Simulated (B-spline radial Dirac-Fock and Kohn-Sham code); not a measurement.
Sg⁵⁺: L3-M23M23 lines in intermediate coupling

System: the Sg⁵⁺ ion, [Rn] 5f14 6d1 (predicted ground configuration).

Calculated with a radial finite-basis atomic code, using ΔSCF Dirac-Fock with Breit, self-energy and vacuum polarisation, finite nucleus, configuration average. The two-hole levels come from diagonalising the Coulomb interaction among the jj configurations; intensities are independent-particle Coulomb rates. Kinetic energies are from the vacuum level. The model has no electron correlation. Open outer shells are spectators and are not coupled to the holes.

```csv
kinetic energy (eV),J,leading jj holes (weight),leading LS term (weight)
7209.5,0,M2M2 (1.00),³P0 (0.66)
9123.6,2,M2M3 (1.00),¹D2 (0.67)
9137.6,1,M2M3 (1.00),³P1 (1.00)
11004.0,0,M3M3 (1.00),¹S0 (0.66)
11033.3,2,M3M3 (1.00),³P2 (0.67)
```

The intensity is shared as follows: 11033.3 eV 38.0 %, 9123.6 eV 35.0 %, 9137.6 eV 15.1 %, 11004.0 eV 11.8 %, 7209.5 eV 0.1 %.

The strongest line, by its leading LS label ³P2, lies at 11033.3 eV. The mean weight of the leading component is 1.00 in jj and 0.73 in LS coupling, so jj labels describe these levels better.
